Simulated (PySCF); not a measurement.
**Isotropic susceptibility**

Theory: GIAO PBE0/pcSseg-1 magnetisability, rotational g tensor and spin-rotation constants, non-relativistic, gas phase (PySCF 2.14.0). Geometry: GFN2-xTB.

Each molecule in one low-energy conformer.

The calculation is non-relativistic, which matters for the atoms heavier than Zn.

Task: Give the isotropic susceptibility and related values for:
- C[SiH](C)S
- [SiH3]CCS
- C/C=C/[C@H](C)[AsH2]
- C=C/C(CC)=N\N=C
- CSC[SiH3]
- C=C/C(C)=N/N=C\C

Result: 
| molecule | χ, cgs (10⁻⁶ cm³/mol) | magnetisability anisotropy (10⁻³⁰ J/T²) |
| --- | --- | --- |
| C[SiH](C)S | -71.4 | 50 |
| [SiH3]CCS | -65.4 | 148 |
| C/C=C/[C@H](C)[AsH2] | -82.9 | 288 |
| C=C/C(CC)=N\N=C | -64.0 | 306 |
| CSC[SiH3] | -64.9 | 86 |
| C=C/C(C)=N/N=C\C | -66.7 | 375 |

Timing: 6 timed runs behind this (inputs of 12 to 18 atoms) took 13 to 37 s of wall time each (median 27 s), on one thread of various Arm Neoverse and Intel Xeon processors. The hosts were shared with other jobs.
